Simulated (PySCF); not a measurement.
C₆H₄ClF.
Numbering: `[F:1][c:2]1[cH:3][cH:4][c:5]([Cl:6])[cH:7][cH:8]1`

Geometry (GFN2-xTB, Å), atoms numbered from 1 in this order:
```xyz
12
C6H4ClF angstrom
F     -2.739    0.122   -0.077
C     -1.393    0.062   -0.040
C     -0.669    1.241   -0.003
C      0.712    1.177    0.034
C      1.340   -0.060    0.033
Cl     3.065   -0.137    0.079
C      0.606   -1.236   -0.003
C     -0.776   -1.176   -0.039
H     -1.183    2.188   -0.005
H      1.299    2.081    0.064
H      1.110   -2.189   -0.001
H     -1.372   -2.074   -0.067
```

Definitions: NICS(0) = −σiso at the ring centroid; NICS(1) = −σiso and NICS(1)zz = −σzz at ±1 Å along the ring normal z. Level: GIAO PBE0/pcSseg-1 (PySCF, non-relativistic, gas phase) on the GFN2-xTB geometry, one conformer.

Ring bond lengths (Å), with Mayer bond orders in brackets: C2–C3 1.384 (1.43), C3–C4 1.383 (1.42), C4–C5 1.387 (1.36), C5–C7 1.387 (1.36), C7–C8 1.383 (1.42), C8–C2 1.384 (1.43).

Give the NICS values of each ring in ppm.

| ring | type | NICS(0) | NICS(1), two faces | NICS(1)zz, two faces | rms pucker (Å) | centre to ring atoms, mean (Å) |
| --- | --- | --- | --- | --- | --- | --- |
| C2–C3–C4–C5–C7–C8 | 6-membered carbocycle; formal bonds all aromatic | -10.6 | -11.1 / -11.1 | -26.7 / -26.7 | 0.00 | 1.38 |

What do they say, and how far can they be read as aromaticity?

- C2–C3–C4–C5–C7–C8: mean NICS(1)zz -26.7 ppm, shielded, aromatic by this magnetic criterion (flat ring, no four-coordinate atom).

And the bond-length index? HOMA = 1 − mean of α(R − Ropt)² over the ring bonds, with Krygowski's 1993 parameters (CC: Ropt 1.388 Å, α 257.7 Å⁻²).

- C2–C3–C4–C5–C7–C8: HOMA 1.00 = 1 − EN − GEO, with mean bond length 1.385 Å, EN = α(Ropt − mean)² = 0.003 and GEO = α × variance = 0.001. The geometric and the magnetic index point the same way.

List the ring angles and the Hirshfeld charges of the ring atoms.

- C2–C3–C4–C5–C7–C8: C2 121.9° (+0.090 e), C3 118.9° (-0.059 e), C4 119.6° (-0.051 e), C5 121.1° (+0.010 e), C7 119.6° (-0.051 e), C8 119.0° (-0.059 e); sum 720.0° against 720° for a flat convex ring.

How shielded are the nuclei of the rings and their hydrogens (means over atoms taken as equivalent)?

| atoms | environment | σ isotropic (ppm) | principal values of the symmetric part, first atom (ppm) |
| --- | --- | --- | --- |
| C2 | aromatic C–F carbon | 15.7 | -69.1, 29.8, 86.4 |
| C3 (×2) | aromatic CH carbon | 64.4 | -21.4, 48.2, 166.3 |
| C4 (×2) | aromatic CH carbon | 50.5 | -45.9, 40.1, 157.1 |
| C5 | aromatic C–Cl carbon | 46.7 | -50.1, 62.3, 127.9 |
| H9 (×2) | aromatic hydrogen | 24.40 | 20.8, 25.1, 27.2 |
| H10 (×2) | aromatic hydrogen | 24.12 | 19.9, 23.8, 28.7 |

Cost: the PBE0/pcSseg-1 NMR shielding run behind this (12 atoms in its input) needed 32 s of wall time on one thread (processor not recorded).
